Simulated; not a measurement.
The mean radii <r> (bohr) of the occupied orbitals of an atom or ion are listed with their occupations. Method: Dirac Kohn-Sham, PBE, spin-unpolarised, spherical densities, finite nucleus; Fermi nuclear charge, rms radius of each element as measured or else 0.836 A^(1/3) + 0.57 fm; computed with a radial shooting solver on a logarithmic mesh with Libxc functionals.

orbital  occ.      <r>
1s1/2       2  0.01281
2s1/2       2  0.05290
2p1/2       2  0.04254
2p3/2       4  0.05333
3s1/2       2   0.1380
3p1/2       2   0.1292
3p3/2       4   0.1486
3d3/2       4   0.1278
3d5/2       6   0.1334
4s1/2       2   0.2987
4p1/2       2   0.2961
4p3/2       4   0.3336
4d3/2       4   0.3286
4d5/2       6   0.3396
4f5/2       6   0.3249
4f7/2       8   0.3302
5s1/2       2   0.6136
5p1/2       2   0.6343
5p3/2       4   0.7129
5d3/2       4   0.7847
5d5/2       6   0.8113
6s1/2       2    1.307
6p1/2       2    1.425
6p3/2       4    1.614
5f5/2       5    1.098

Name the element and its charge. Open shells, if any, fill j = l - 1/2 first.

Answer. Z = 96, curium, charge +5: Cm5+ in [Rn] 5f5. The 1s radius gives Z: for a bare nucleus <r> = (2 gamma + 1)/(2Z) with gamma = sqrt(1 - (Z/c)^2), 0.01264 bohr for Z = 96, and screening makes it slightly larger (0.01281 here). The occupations add up to 91, and the charge is Z minus that.

The run behind this took 0.25 s (wall time) on one thread (processor not recorded).
